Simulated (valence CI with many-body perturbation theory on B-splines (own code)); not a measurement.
The numbers below are computed, except where a source is named.
**Cf⁶⁶⁺ in three bases**

Level of theory: valence CI with perturbative core correlation (CI+MBPT): four valence electrons over a frozen Dirac-Fock core [Ar] 3d10, radial functions for each j: 9 s, 9 p, 8 d, 6 f, 3 g, 1 h, with the one-electron correlation potential Σ1, the two-electron term Σ2, the three-electron term Σ3, Breit, model QED; selected CI, second order for the rest, scaled by the run's own slope (own B-spline code, finite nucleus).

No measured spectrum was set against this ion. As an estimate, large intervals hold to a few tenths of a per cent, small ones and those within an open d or f shell to about a per cent.

The reference run has the lowest level (4s^2 4p1/2^2) J=0 and an ionisation energy of 5100.35 eV. Its largest variational space holds 19999 state functions.

Levels are named by their leading jj configuration (3d3/2^4 stands for four electrons in 3d with j = 3/2), which in mixed levels can hold well under half, so a name can repeat and another be missing.

Changed runs:
A. basis 6 s, 6 p, 5 d, 3 f, 1 g
B. basis 5 s, 5 p, 4 d, 2 f

Excitation energies of the reference run in cm⁻¹, and shifts in cm⁻¹:

| Level | Reference | A | B |
| --- | --- | --- | --- |
| (4s^2 4p1/2 4p3/2) J=1 | 3509980 | -170 | -596 |
| (4s^2 4p1/2 4p3/2) J=2 | 3559690 | -48 | -118 |
| (4s 4p1/2^2 4p3/2) J=2 | 4848250 | -173 | -528 |
| (4s 4p1/2^2 4p3/2) J=1 | 5019220 | -49 | +14 |
| (4s^2 4p1/2 4d3/2) J=2 | 5448830 | -65 | +133 |
| (4s^2 4p1/2 4d3/2) J=1 | 5683350 | +246 | +1529 |
| (4s^2 4p1/2 4d5/2) J=2 | 6276190 | -27 | +388 |
| (4s^2 4p1/2 4d5/2) J=3 | 6290160 | +106 | +958 |
| (4s 4p1/2^2 4d3/2) J=1 | 6802240 | -116 | +126 |
| (4s 4p1/2^2 4d3/2) J=2 | 6851590 | +7.4 | +619 |
| (4s^2 4p3/2^2) J=2 | 7109530 | -194 | -595 |
| (4s^2 4p3/2^2) J=0 | 7219640 | -58 | -93 |
| Ionisation energy (eV) | 5100.35 | -0.05 | -0.18 |

Timing: 3 timed runs behind this took 23 to 48 s of wall time each, on one thread of Arm Neoverse V1. The hosts were shared, so the times are rough.
